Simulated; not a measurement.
Gas-phase electronic energies from the program, PBE0-D4/def2-TZVP geometries. CCSD(T)/CBS is the MP2 limit (def2-TZVPP, def2-QZVPP) plus CCSD(T) − MP2 in def2-TZVPP, frozen cores. DFT in def2-TZVPP. For Se outer-core shells are correlated without core-valence functions, which leaves a few kJ/mol of doubt a bond. Scalar relativity is left out up to krypton. One conformer a species, not always the lowest.

`C=C[Se]CO` + `CC[BH][AlH2]` → `C=C[Se]CC` + `OC[BH][AlH2]`  (redistribution)

```tsv
level	ΔE (eV)
PBE0-D4	0.05
r2SCAN	0.06
HF/def2-TZVPP	0.05
CCSD/CBS(def2)	0.02
```

Question: What does CCSD(T)/CBS give? (Estimate.)

Answer: the program gave: +0.03 eV. The listed levels differ from it by 0.02, 0.03, 0.02, -0.01 eV.

Largest T1 diagnostic among the species: 0.011.

CCSD(T)/CBS has its own doubt, a few kJ/mol and more with outer-core shells, so smaller differences from it don't rank the levels.

Wall-clock times of runs on species here: CCSD(T)/def2-TZVPP single point (4 runs), 4.5 s to 9.8 min each. They ran on 2 to 4 threads of various AMD EPYC and Arm Neoverse processors (where recorded), plus one NVIDIA H100 GPU for one of the runs. Some shared hosts and GPUs; development build.
